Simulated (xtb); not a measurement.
xtb input:

```bash
xtb mol.xyz --gfn 2 --ohess tight --chrg 0 --uhf 2
```
mol.xyz:
```
3

Zn     0.02350606     0.01752598     0.01210003
Br    -0.18975953     1.80479740    -1.37594425
Br     0.23625027    -1.82380533     1.39383118
```

Q: What final total energy does it print?

A: -8.72422 Eh (GFN2-xTB). This is for the triplet set by `--uhf 2`, which relaxes to a bent C2v structure; the ground state of ZnBr2 is a linear closed-shell singlet.
